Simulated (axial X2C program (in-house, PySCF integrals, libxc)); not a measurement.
Low determinants of NaAc at the PBE0 level, with spin–orbit coupling

Computed with an axial X2C code built on PySCF integrals. Two-component (2c) means X2C with spin–orbit coupling and atomic mean-field two-electron Coulomb and Gaunt terms. Basis: Ac dyall-cv3z [15s17p12d7f3g], Na dyall-cv3z [9s8p5d2f] (cores contracted in-house); Gaussian nuclei, density fitting, unrestricted open shells. Masses: Ac 227.028 u, Na 22.990 u.

Search at 3.836 Å (vertical energies from the lowest determinant):

```json
{"ΔE (eV)": "0.00", "state": "Ω = 1", "electrons beyond evenly filled partner blocks": "ω = -1/2, ω = 3/2", "electrons in ±ω = 1/2, 3/2, 5/2, 7/2": "59 29 10 2"}
{"ΔE (eV)": "0.04", "state": "Ω = 0", "electrons beyond evenly filled partner blocks": "none", "electrons in ±ω = 1/2, 3/2, 5/2, 7/2": "60 28 10 2"}
{"ΔE (eV)": "0.13", "state": "Ω = 1", "electrons beyond evenly filled partner blocks": "2 × ω = 1/2", "electrons in ±ω = 1/2, 3/2, 5/2, 7/2": "60 28 10 2"}
{"ΔE (eV)": "0.18", "state": "Ω = 2", "electrons beyond evenly filled partner blocks": "ω = 1/2, ω = 3/2", "electrons in ±ω = 1/2, 3/2, 5/2, 7/2": "59 29 10 2"}
{"ΔE (eV)": "0.27", "state": "Ω = 3", "electrons beyond evenly filled partner blocks": "ω = 1/2, ω = 5/2", "electrons in ±ω = 1/2, 3/2, 5/2, 7/2": "59 28 11 2"}
{"ΔE (eV)": "0.53", "state": "Ω = 2", "electrons beyond evenly filled partner blocks": "ω = -1/2, ω = 5/2", "electrons in ±ω = 1/2, 3/2, 5/2, 7/2": "59 28 11 2"}
{"ΔE (eV)": "0.97", "state": "Ω = 3", "electrons beyond evenly filled partner blocks": "2 × ω = 3/2", "electrons in ±ω = 1/2, 3/2, 5/2, 7/2": "58 30 10 2"}
```

Lowest determinant, Ω = 1 (⟨Sz⟩ = -0.94, ⟨Lz⟩ = 1.94 at PBE0): Re = 3.827 Å, ωe = 102.1 cm⁻¹.

The determinant in row 2 of the search, Ω = 0 (closed shell), was followed along the bond at PBE0; measured from the minimum of the lowest determinant it gives:

Te = 0.031 eV (246 cm⁻¹), Re = 3.739 Å, ωe = 126.2 cm⁻¹.

The determinant in row 3 of the search, Ω = 1 (⟨Sz⟩ = 0.05, ⟨Lz⟩ = 0.95 at PBE0), was followed along the bond at PBE0; measured from the minimum of the lowest determinant it gives:

Te = 0.131 eV (1056 cm⁻¹), Re = 3.789 Å, ωe = 93.9 cm⁻¹.

Q: Compare the bond of the determinant in row 2 with that of the lowest one.

A: At PBE0 its Re is 0.088 Å shorter and its force constant, which goes as ωe², is 1.53 times that of the lowest determinant. T0 ≈ Te + Δωe/2 = 246 + (12) = 258 cm⁻¹.

The search compares states at one distance, so a state with another bond length can lie lower; it is not exhaustive and yields mostly the lowest determinant of each block pattern, so other components and higher states of one pattern are missing. These are energies of single determinants, not of spin-adapted states; PBE0 term energies can be off by some tenths of an eV, and the functional has no current term. Open-shell Ω = 0 determinants with evenly filled partner blocks cannot be reached by this program, so the Ω shown need not be the lowest component. The lowest determinant need not be the ground state where others lie within half an eV.

Run times: 4 timed runs behind this (inputs of 2 atoms) took 15 to 74 s of wall time each, on 2 threads of Arm Neoverse V2. The hosts were shared with other jobs, which can slow a run.
